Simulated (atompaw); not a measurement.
Pseudopotential generation for Ba (Z = 56): PAW (atompaw), LDA (PW92), non-relativistic.

atompaw 4.2.0.5 was run on this input:

```
Ba 56
LDA-PW loggrid 2001 logderivrange -2 5 176
6 6 5 0 0 0
6 1 0
5 2 0
0 0 0
c
c
c
c
c
v
c
c
c
c
v
c
c
v
2
3.00 2.65 2.85 2.75
y
3.45
n
y
1.8
n
y
0.7
n
custom polynom2 7 10 vanderbiltortho sinc
3 0 vpsmatchnc
3.00
3.00
3.00
3.00
3.00
3.00
PWSCFOUT
UPFDX 0.0125d0 UPFXMIN -7.d0 UPFZMESH 56.d0
END
```

Command:

```bash
atompaw < Ba.input > Ba.log
```

The program printed (summary file):

```
[... start of the log left out ...]
   Valence                  :     -371.55378495428522

 PAW parameters:
       lmax =            2
         rc =    3.0123612551233894
        irc =         1512
   rc_shape =    2.6519724087971905
    rc_vloc =    2.8550048942106190
    rc_core =    2.7608588778836238
   Vloc: VPS match (norm-conservation) with l= 3;e=   0.0000E+00
   Projector type: improved polynomial pseudization + Vanderbilt ortho.
   Sinc^2 compensation charge shape zeroed at   2.6520E+00

 Number of basis functions     6
 No.   n  nodes  l      Energy         Cp coeff         Occ
  1    6    5    0   -0.2380548E+00  0.1341273E+02  0.2000000E+01
  2  999    6    0    0.3450000E+01  0.1550985E-03  0.0000000E+00
  3    6    4    1   -0.1020901E+00  0.2698873E+04  0.0000000E+00
  4  999    5    1    0.1800000E+01  0.9479359E+01  0.0000000E+00
  5    5    2    2   -0.1997952E+00  0.1034365E+02  0.0000000E+00
  6  999    3    2    0.7000000E+00  0.1372848E+00  0.0000000E+00

 Eigenvalues of overlap operator (in the basis of projectors):
    1       -3.77106798E-03
    2        3.14845563E-02
    3        1.07956821E+00
    4        1.33216366E+03
    5        5.62237652E+04
    6        3.13531242E+10

The overlap operator has at least one negative eigenvalue!
It might be not positive definite...
Program is stopping.
This probably means that your projectors are too similar
or that your PAW basis is incomplete.
Advice: try to change your input parameters (f.i. : reference energies).
```

The run stopped because the overlap operator built from these waves and projectors is not positive definite.

The run took about 0.49 s on one core of a shared server CPU.
